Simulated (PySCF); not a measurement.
C6H12O3 (SMILES COCC(C)OC(C)=O), singlet, geometry from GFN2-xTB. Base run: DF-BLYP/3-21G run with PySCF.

The PySCF input:
```python
from pyscf import gto, scf, dft

mol = gto.M(
    atom='''
C     3.31664536    1.04528576    0.08548677
O     2.35758882    0.04980383    0.33459253
C     1.11766463    0.32446859   -0.26815282
C     0.12075824   -0.76171008    0.15069742
C     0.56859278   -2.14034251   -0.30453814
O    -1.15387104   -0.49479461   -0.44562435
C    -1.94831639    0.40114729    0.15008231
C    -3.24990067    0.53499897   -0.59702382
O    -1.65560794    1.00652072    1.14614736
H     2.99169205    2.01727611    0.47603834
H     3.51573573    1.14651092   -0.98887000
H     4.22567410    0.73385033    0.59558524
H     1.21354759    0.33361044   -1.36633882
H     0.74081764    1.30656199    0.05552595
H     0.01488437   -0.72621779    1.24189884
H    -0.11794572   -2.89988917    0.05850621
H     0.59452523   -2.17901577   -1.39047307
H     1.56279398   -2.32996452    0.08699485
H    -3.04985766    0.85502697   -1.61637503
H    -3.88494813    1.25900006   -0.09655512
H    -3.74446127   -0.43207692   -0.63617226
''',
    basis='3-21g',
    verbose=4,
)

mf = dft.RKS(mol)
mf.xc = 'blyp'
mf = mf.density_fit(auxbasis='def2-universal-jkfit')
mf.kernel()
mf.analyze()
```

The base run was repeated with changes; each row names its change, and settings that it needs were set with it.

```csv
change,ΔE vs base (eV),outcome
base,0.00,converged
charge = 0; multiplicity = 5,-,not converged
reference = unrestricted,0.00,converged
charge = -1; multiplicity = 2,3.33,converged
charge = 0; multiplicity = 3,5.36,converged
charge = 1; multiplicity = 2; reference = restricted open-shell,-,not converged
charge = 0; multiplicity = 5; reference = restricted open-shell,-,not converged
charge = 1; multiplicity = 4,-,not converged
charge = 2; multiplicity = 1,-,not converged
charge = 1; multiplicity = 2,-,not converged
```

Open shells are given as the SCF converged; they aren't shown to be the lowest states, and a large step between rows can be another state.

All states are at the same geometry, so the differences are vertical. Another spin state of an ion may lie lower. Anions depend strongly on diffuse functions, and one that lies above the neutral species isn't bound at this level. A row whose <S^2> is well above S(S+1) is a mixture of spin states.
